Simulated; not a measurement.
Molecule: C$_{2}$H$_{4}$BO$_{2}$ (charge -1, singlet). It need not be the lowest isomer of its formula. Whether it binds its extra electron was not tested at this geometry. 
Structure (B3LYP-D3(BJ)/def2-TZVP minimum search):
SMILES: C=[C-]B(O)O
```xyz
9

C      2.0791    -0.1806    -0.6480
C      0.7584    -0.0805    -0.6740
B     -0.4671     0.0401     0.1299
O     -1.0850     1.2733     0.4695
O     -1.2634    -1.0598     0.5475
H      2.6987    -0.1972     0.2721
H      2.7073    -0.2589    -1.5524
H     -0.5077     1.9715     0.1498
H     -0.8005    -1.8572     0.2777
```
Charge -1, spin multiplicity 1.

Basis-set convergence of Hartree-Fock and MP2 correlation energies (hartree) with the program. Correlated levels leave the core frozen unless marked. No spin-orbit coupling. Non-relativistic.

```tsv
basis	functions	E(HF)	E(corr, MP2)
aug-cc-pVDZ	151	-252.54526	-0.77305
aug-cc-pVTZ	322	-252.60893	-0.93331
aug-cc-pVQZ	584	-252.62479	-0.99028
```

Extrapolating the two largest sets (X = 3 and 4) as X^-3: E(corr) = (64·(-0.99028) - 27·(-0.93331))/37 = -1.0319 Eh, an estimate of the basis-set limit. The largest set recovers 96.0 % of it, the smallest 74.9 %.
